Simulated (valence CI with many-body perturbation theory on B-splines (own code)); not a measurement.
## Questions on Fm XXXVI

Calculated by relativistic CI+MBPT: five valence electrons over a frozen Dirac-Fock core [Kr] 4d10 4f14, radial functions for each j: 9 s, 9 p, 8 d, 6 f, 3 g, 1 h, with the one-electron correlation potential Σ1, the two-electron term Σ2, the three-electron term Σ3, Breit, model QED; selected CI, second order for the rest, scaled by the run's own slope (own B-spline code, finite nucleus).

The last digits are not significant, and no measured levels were compared; by estimate large intervals hold to a few tenths of a per cent, small ones and those within an open d or f shell to about a per cent. The list stops below the first excitations out of the core.

Levels are named by their leading jj configuration (3d3/2^4 stands for four electrons in 3d with j = 3/2), which in mixed levels can hold well under half, so a name can repeat and another be missing.

Rates and lifetimes use the calculated energies. Strong lines usually hold to 10 to 20 %, long lifetimes can be off by a factor of two.

(1) What is the ground level?

(2) Where does the other parity begin?

(3) How well does LS coupling describe the low levels?

(4) What is the ionisation energy?

(5) Name the longest-lived excited levels whose lifetime is computed, and their main decay.

(6) What are the static dipole polarisabilities of the lowest levels?

(7) Among levels below 1970000 cm⁻¹, which E1 lines absorb most strongly from the ground level?

## Answers

(1) (5s^2 5p1/2^2 5p3/2) J=3/2, composition 48 % 5s2 5p3 2P° + 27 % 5s2 5p3 2D° + 24 % 5s2 5p3 4S°, g = 1.348.

(2) At (5s^2 5p1/2^2 5d3/2) J=3/2, 1047100 cm⁻¹.

(3) Among the lowest 9 levels the leading LS term, summed over configurations, holds 62 % on average. For single configurations the figures are 61 % in LS and 98 % in jj coupling. Terms mix most in the J = 5/2 level at 1260500 cm⁻¹, where the leading one holds 34 %.

(4) 1225 eV; NIST lists 1230 ± 60 eV (theoretical).

(5) (5s^2 5p1/2 5p3/2^2) J=5/2 at 982260 cm⁻¹ lives 178 ns, mostly by E2 to (5s^2 5p1/2^2 5p3/2) J=3/2; (5s^2 5p1/2 5p3/2^2) J=1/2 at 1022200 cm⁻¹ lives 89.7 ns, mostly by M1 to (5s^2 5p1/2^2 5p3/2) J=3/2; (5s^2 5p1/2 5p3/2^2) J=3/2 at 951750 cm⁻¹ lives 63.8 ns, mostly by M1 to (5s^2 5p1/2^2 5p3/2) J=3/2.

(6) (5s^2 5p1/2^2 5p3/2) J=3/2 0.0825 (tensor 0.0026) bohr³, of which the core gives 0.0164.

(7) to (5s 5p1/2^2 5p3/2^2) J=3/2 at 5.789 nm, f = 0.527; to (5s^2 5p1/2^2 5d5/2) J=5/2 at 7.933 nm, f = 0.523; to (5s 5p1/2^2 5p3/2^2) J=5/2 at 6.119 nm, f = 0.208.

The run behind this took 2 min of wall time on one thread of Arm Neoverse V1. The host was shared with other jobs, which can slow a run.
